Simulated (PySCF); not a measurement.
# `C#C[C@@H]1[SiH2]N[SiH2][C@H]1F`, C₄H₈FNSi₂

Geometry (Å), atoms numbered from 1 in this order:
```xyz
16

C     2.691    0.013    0.984
C     1.812    0.147    0.182
C     0.742    0.283   -0.775
Si   -0.505    1.620   -0.195
N    -1.488    0.541    0.748
Si   -1.297   -1.167    0.540
C    -0.016   -1.045   -0.881
F    -0.712   -1.056   -2.090
H     3.471   -0.092    1.677
H     1.178    0.521   -1.751
H     0.111    2.631    0.662
H    -1.238    2.201   -1.322
H    -2.193    0.905    1.365
H    -0.726   -1.801    1.729
H    -2.521   -1.806    0.062
H     0.682   -1.887   -0.948
```

Theory: TDDFT BHandHLYP/aug-cc-pVDZ circular dichroism and optical rotation, one conformer, gas phase (PySCF 2.14.0). Geometry: GFN2-xTB.

The molecule is flexible and this is one conformer; a measurement averages over conformers.

What are the CIP labels of the stereocentres?

C3 S, C7 R.

List the lowest 8 singlet excitations with oscillator and rotatory strengths.

Rotatory strengths R in 10⁻⁴⁰ esu² cm², velocity form and length form (origin at the centre of mass); f in length form.
```csv
state,E (eV),λ (nm),f,R (velocity),R (length),main
1,6.23,199,0.005,+11.0,+11.0,"HOMO−1→LUMO 0.38, HOMO→LUMO 0.33"
2,6.29,197,0.0004,+1.3,+1.3,"HOMO→LUMO+8 0.17, HOMO→LUMO+10 0.10"
3,6.65,187,0.015,-8.1,-8.2,"HOMO→LUMO+13 0.11, HOMO−2→LUMO+8 0.10"
4,6.79,183,0.0009,-2.9,-3.0,"HOMO−2→LUMO+13 0.28, HOMO−2→LUMO+6 0.11"
5,6.89,180,0.017,-28.6,-29.1,"HOMO→LUMO+1 0.63, HOMO→LUMO 0.09"
6,7.06,176,0.029,-20.4,-20.1,"HOMO→LUMO 0.30, HOMO−1→LUMO 0.24"
7,7.14,174,0.019,+14.4,+14.4,"HOMO−1→LUMO+1 0.39, HOMO−1→LUMO 0.15"
8,7.19,172,0.007,+5.0,+5.0,"HOMO−1→LUMO+4 0.30, HOMO→LUMO+4 0.23"
```

Among the states computed, the strongest CD band (largest |R|) is state 5. The largest dissymmetry factor in size, g = 4R/(D+G), with D and G the electric and magnetic dipole strengths, is -0.036 for state 4 (velocity form, f = 0.0008), among bands with |R| over 0.5. The mirror image has the same energies and oscillator strengths and all R with the opposite sign.

Run time: the PySCF run behind this (16 atoms in its input) took 3.4 min of wall time on one thread of Arm Neoverse N1, with a peak memory of 1.1 GiB. The host was shared with other jobs, which can slow a run.
